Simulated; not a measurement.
Species: the livermorium ion Lv0.75+. Configuration: [Rn] 5f14 6d10 7s2 7p(up 3, down 0.25) (fractional occupations, a model configuration). Calculated with a radial shooting solver on a logarithmic mesh with Libxc functionals: scalar-relativistic Kohn-Sham, PBE, spin-polarised, spherical densities, point nucleus.

Unscreened Slater integrals over Kohn-Sham orbitals (eV). They are taken over the spin-up orbitals.

| integral | value |
|---|---|
| F0(7p,7p) | 8.5864 |
| F2(7p,7p) | 4.7030 |
| F0(7p,7s) | 9.9095 |
| G1(7p,7s) | 4.7056 |
| F0(7p,6d) | 10.465 |
| F2(7p,6d) | 3.5960 |
| G1(7p,6d) | 1.5042 |
| G3(7p,6d) | 1.2325 |
| F0(7s,7s) | 12.658 |
| F0(7s,6d) | 14.250 |
| G2(7s,6d) | 4.8502 |
| F0(6d,6d) | 17.398 |
| F2(6d,6d) | 9.3463 |
| F4(6d,6d) | 6.3296 |

Derived for the open shells (J is the average intra-shell exchange parameter used in DFT+U). 7p: J = F2/5 = 0.9406 eV.

Run time: the calculation behind this took 0.46 s (wall time) on one thread (processor not recorded).
